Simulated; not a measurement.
All-electron atom: At LIX in [Ar] 3d9.

All-electron calculation, Dirac Kohn-Sham, BLYP, spin-unpolarised, spherical densities, finite nucleus; open shells fill j = l - 1/2 first; Fermi nuclear charge, rms radius 5.5391 fm. Program: a radial shooting solver on a logarithmic mesh with Libxc functionals.

Energy parts (hartree):
| part | energy |
|---|---|
| total | -20033.8705 |
| kinetic | 24018.2374 |
| electron-nucleus | -46902.2171 |
| Hartree | 3131.1212 |
| exchange-correlation | -281.0121 |

Orbitals (lengths in bohr, moments of r in powers of bohr; <r^-3> diverges for s and p1/2):
orbital,occ.,eigenvalue (hartree),<1/r>,<r>,<r^-3>,<r^4>
1s1/2,2,-3648.979,107.2,0.01529,-,2.954e-07
2s1/2,2,-766.4964,26.76,0.06340,-,0.00004107
2p1/2,2,-743.2588,26.71,0.05178,-,0.00002391
2p3/2,4,-647.0397,20.87,0.06100,26780,0.00004012
3s1/2,2,-276.4890,10.07,0.1612,-,0.001329
3p1/2,2,-266.3515,9.979,0.1516,-,0.001126
3p3/2,4,-243.3224,8.446,0.1669,6866,0.001599
3d3/2,4,-227.4731,8.323,0.1439,1219,0.0009921
3d5/2,5,-222.5078,7.990,0.1485,980.1,0.001099

The highest occupied level is 3d5/2 at -6054.7 eV. The density falls to 0.001 e/bohr^3 at r = 0.55 bohr. The electron density at the nucleus is 3.477e+06 e/bohr^3. Summed over all electrons, <r^2> = 0.5017 bohr^2, which gives a Langevin (diamagnetic) susceptibility term of -0.397 x 10^-6 cm^3/mol. For comparison, the ionisation energy in NIST's Atomic Spectra Database is 6122 eV (theoretical). In exact Kohn-Sham theory the highest level is minus the ionisation energy, but local and semilocal functionals leave it too shallow, through self-interaction and a potential that decays too fast; potentials with the right tail come closer.

Beside tabulated values, note that spin-unpolarised runs miss the spin-polarisation part of the exchange energy of open shells.

The run behind this took 0.07 s on one thread (processor not recorded).
